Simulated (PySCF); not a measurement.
# From a computed spectrum to the compound

A species of 7 atoms with charge 0 has these harmonic modes (BP86, small Gaussian bases with core potentials, PySCF 2.14.0):

| cm⁻¹ | km/mol | symmetry |
| --- | --- | --- |
| -19 | – | a2'' |
| 47 | 7.7 | e' |
| 47 | 7.7 | e' |
| 109 | 8.6 | a2'' |
| 126 | 0.0 | e'' |
| 126 | 0.0 | e'' |
| 140 | 0.0 | a2' |
| 215 | 0.0 | e' |
| 215 | 0.0 | e' |
| 347 | 0.0 | a1' |
| 368 | 115.1 | e' |
| 368 | 115.1 | e' |
| 2162 | 153.6 | e' |
| 2162 | 153.6 | e' |
| 2166 | 0.0 | a1' |

Question: Which species is it, and in which structure?

Answer: Er(CN)3 (singlet in the valence; each metal's 4f electrons, 11 of them, lie in its core potential, out of spins and levels):
```xyz
7

Er    0.0000    0.0000    0.0000
C     2.3232    0.0000    0.0000
N     3.5043    0.0000    0.0000
C    -1.1616    2.0119    0.0000
N    -1.7522    3.0348    0.0000
C    -1.1616   -2.0119    0.0000
N    -1.7522   -3.0348    0.0000
```
 Negative wavenumbers this small are taken as noise. An lcecp potential fixes the number of 4f electrons, so in runs with it no electron can move into or out of that shell.
 Other answers can fit too; this one was computed.

Run time: the PySCF run behind this (7 atoms in its input) needed 39 s of wall time on 2 threads of Intel Xeon 6975P-C (Granite Rapids). The host was shared, so the time is rough.
